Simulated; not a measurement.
The numbers below are computed, except where a source is named.
The antimony ion Sb2+, configuration [Kr] 4d10 5s2 5d1 (not the ground configuration). Code: a radial shooting solver on a logarithmic mesh with Libxc functionals. Model: scalar-relativistic Kohn-Sham, SCAN, spin-unpolarised, spherical densities, finite nucleus; meta-GGA in the generalised Kohn-Sham scheme; Fermi nuclear charge, rms radius 4.6802 fm.

Normalised radial functions P(r) = r R(r), r in bohr:

```
   r/bohr * 3p, o 4p (the largest magnitude, 1.92, reaches the edge; | marks zero, & curves that meet)
 0.005099                             o*
 0.005936                             o*
 0.006855                             o*
 0.007981                             |&
 0.009291                             |o*
  0.01073                             |o*
  0.01249                             |o *
  0.01454                             |o *
  0.01693                             | o *
  0.01955                             | o  *
  0.02276                             |  o   *
   0.0265                             |  o    *
   0.0306                             |   o    *
  0.03562                             |    o     *
  0.04147                             |    o       *
  0.04828                             |     o       *
  0.05576                             |     o        *
  0.06491                             |     o        *
  0.07557                             |     o        *
  0.08727                             |    o       *
   0.1016                             |  o     *
   0.1183                             |o   *
   0.1377                           & |
    0.159                     *  o    |
   0.1851              *       o      |
   0.2155        *           o        |
   0.2489    *              o         |
   0.2898  *                  o       |
   0.3373   *                    o    |
   0.3927       *                     o
   0.4535           *                 |    o
    0.528                 *           |          o
   0.6146                     *       |              o
   0.7098                         *   |                o
   0.8264                           * |                o
    0.962                            *|              o
     1.12                             *           o
    1.293                             *        o
    1.506                             *    o
    1.753                             *  o
    2.024                             * o
    2.357                             *o
    2.744                             &
    3.194                             &
    3.689                             &
    4.294                             &
    4.999                             &
    5.773                             &
    6.721                             &
    7.825                             &
    9.109                             &
    10.52                             &
    12.25                             &
```

3p: eigenvalue -780.73 eV, 1 radial node at r = 0.132 bohr, <r> = 0.328 bohr, 90 % of the charge inside 0.493 bohr. 4p: eigenvalue -126.26 eV, 2 radial nodes at r = 0.126, 0.395 bohr, <r> = 0.852 bohr, 90 % of the charge inside 1.25 bohr.

The run behind this took 0.1 s (wall time) on one thread (processor not recorded).
